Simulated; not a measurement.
Results of a calculation; reference values are marked as such.
Removal energies from the astatine ion At13+, [Xe] 4f14 5d4, by Delta-SCF beside the eigenvalue of the level emptied. Level of theory: scalar-relativistic Kohn-Sham, LDA (Slater exchange, Perdew-Wang correlation), spin-polarised, spherical densities, finite nucleus; Fermi nuclear charge, rms radius of each element as measured or else 0.836 A^(1/3) + 0.57 fm (a radial shooting solver on a logarithmic mesh with Libxc functionals). Open shells are filled with parallel spins first.

removed from         final configuration  Delta-SCF (eV)  -eigenvalue (eV)
5d                         [Xe] 4f14 5d3          263.70            252.53
5p            [Kr] 4d10 4f14 5s2 5p5 5d4          346.65            334.48
5s            [Kr] 4d10 4f14 5s1 5p6 5d4          422.12            408.83
4f                         [Xe] 4f13 5d4          450.13            428.66

Cost: 5 timed runs behind this needed 0.2 to 0.22 s of wall time each (median 0.21 s), on one thread (processor not recorded).
